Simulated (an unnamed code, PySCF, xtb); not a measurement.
Energy difference 2 R1 → P1, each structure at its B3LYP-D3(BJ)/def2-SVP stationary point, reached from a drawn start (curvature not checked).
R1: AlCl3 (SMILES [Cl][Al]([Cl])[Cl]), charge 0, multiplicity 1.
P1, Al2Cl6 (SMILES [Cl][Al-]1([Cl])[Cl+][Al-]([Cl])([Cl])[Cl+]1) (charge 0, multiplicity 1):
```csv
atom,x (Å),y (Å),z (Å)
Al,1.6106,-0.0016,0.0012
Al,-1.6106,0.0016,-0.0012
Cl,0.0016,1.6311,0.0037
Cl,-0.0016,-1.6311,-0.0035
Cl,2.6096,-0.0066,1.8352
Cl,2.6122,0.0014,-1.8314
Cl,-2.6124,-0.0014,1.8313
Cl,-2.6093,0.0066,-1.8354
```

| level | reaction energy (kJ/mol) | minus MP2/CBS(cc-pV(T+d)Z, cc-pV(Q+d)Z) + ΔCCSD(T)/cc-pV(T+d)Z |
|---|---|---|
| GFN1-xTB | -154.3 | -22.5 |
| GFN2-xTB | -117.8 | 14.0 |
| HF/cc-pV(D+d)Z | -75.2 | 56.6 |
| HF/cc-pV(T+d)Z | -82.9 | 48.9 |
| HF/cc-pV(Q+d)Z | -83.2 | 48.6 |
| SVWN5/def2-TZVPP | -156.4 | -24.7 |
| PBE/def2-TZVPP | -114.0 | 17.8 |
| PBE-D3(BJ)/def2-TZVPP | -132.8 | -1.1 |
| PBE-D4/def2-TZVPP | -134.1 | -2.3 |
| BLYP/def2-TZVPP | -80.7 | 51.1 |
| BLYP-D3(BJ)/def2-TZVPP | -124.1 | 7.7 |
| BLYP-D4/def2-TZVPP | -120.6 | 11.2 |
| r2SCAN/def2-TZVPP | -129.6 | 2.2 |
| r2SCAN-D3(BJ)/def2-TZVPP | -136.1 | -4.4 |
| r2SCAN-D4/def2-TZVPP | -135.2 | -3.4 |
| B3LYP/def2-TZVPP | -93.5 | 38.3 |
| B3LYP-D3(BJ)/def2-TZVPP | -129.9 | 1.9 |
| B3LYP-D4/def2-TZVPP | -125.9 | 5.9 |
| PBE0/def2-TZVPP | -120.3 | 11.5 |
| PBE0-D3(BJ)/def2-TZVPP | -139.3 | -7.5 |
| PBE0-D4/def2-TZVPP | -138.5 | -6.7 |
| M06-2X/def2-TZVPP | -133.0 | -1.2 |
| wB97X-V/def2-TZVPP | -133.8 | -2.0 |
| wB97M-V/def2-TZVPP | -135.1 | -3.3 |
| MP2/cc-pV(D+d)Z | -121.1 | 10.7 |
| MP2/cc-pV(T+d)Z | -135.7 | -3.9 |
| MP2/cc-pV(Q+d)Z | -137.9 | -6.1 |
| MP2/CBS(cc-pV(T+d)Z, cc-pV(Q+d)Z) | -139.2 | -7.4 |
| SCS-MP2/cc-pV(D+d)Z | -112.6 | 19.2 |
| SCS-MP2/cc-pV(T+d)Z | -124.5 | 7.3 |
| SCS-MP2/cc-pV(Q+d)Z | -126.1 | 5.6 |
| CCSD/cc-pV(D+d)Z | -110.6 | 21.2 |
| CCSD/cc-pV(T+d)Z | -121.1 | 10.7 |
| CCSD(T)/cc-pV(D+d)Z | -115.7 | 16.1 |
| CCSD(T)/cc-pV(T+d)Z | -128.3 | 3.5 |
| MP2/CBS(cc-pV(T+d)Z, cc-pV(Q+d)Z) + ΔCCSD(T)/cc-pV(T+d)Z | -131.8 | 0.0 |

 The comparison column counts from a level with limits of its own.

P less R. No zero-point or thermal terms.

Correlated levels freeze the cores. CBS(a, b) extrapolates the correlation energy as X⁻³ and adds the Hartree–Fock energy of set b.

Programs: unnamed code; PySCF for M06-2X and the D3/D4 terms; xtb for the GFN methods. No computed number here is a measurement.
